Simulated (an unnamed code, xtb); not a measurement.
One start, two levels: C4B2, start arrangement: planar triangle, atoms in the order C-B-C-C-B-C.

```xyz
6

C      0.9765    -1.3551     0.8497
B      0.8909    -0.1616    -0.2457
C      0.8053     1.0318    -1.3412
C     -0.4921     0.6782    -0.4238
B     -1.7740     0.3219     0.4893
C     -0.4064    -0.5152     0.6716
```
Charge 0, spin multiplicity 1.

With GFN2-xTB in xtb 6.7.1 the first stationary point (minimum) lies 581.5 kJ/mol below the start; the atoms rearrange to a network that is planar, 6 bonds (2 B with 2 neighbours, 4 C with 2 neighbours), SMILES B1=C=C=BC#C1; point group D2h.

**Question.** What does PBE0-D3(BJ)/def2-TZVP, restricted (unnamed code) give from the same start?

**Answer.** A different structure: the first stationary point (minimum) lies 590.3 kJ/mol below the start; the atoms rearrange to a network that is planar, 9 bonds (1 B with 3 neighbours, 1 B with 5 neighbours, 2 C with 2 neighbours, 2 C with 3 neighbours); point group C2v.
Distances (Å): C1–B2 1.665, C1–C6 1.308, B2–C3 1.665, B2–C4 1.561, B2–B5 1.752, B2–C6 1.561, C3–C4 1.308, C4–B5 1.444, B5–C6 1.444; angles (°): B2–C1–C6 62.0, C1–B2–C3 162.0, C1–B2–C4 150.3, C1–B2–B5 99.0, C1–B2–C6 47.7, C3–B2–C4 47.7, C3–B2–B5 99.0, C3–B2–C6 150.3, C4–B2–B5 51.3, C4–B2–C6 102.6, B5–B2–C6 51.3, B2–C3–C4 62.0, B2–C4–C3 70.3, B2–C4–B5 71.2 (the first ones only). The multiplicity was held at 1; other spin states were not compared, and one may lie lower. Bonds are judged by distance (1.2 times the sum of covalent radii, 1.32 for bridging hydrogen, 1.5 where pieces are held stiffly; atoms across a flat four-ring of two O, N, S or halogen bridges, and doubly bridged s-block atoms, are not joined).
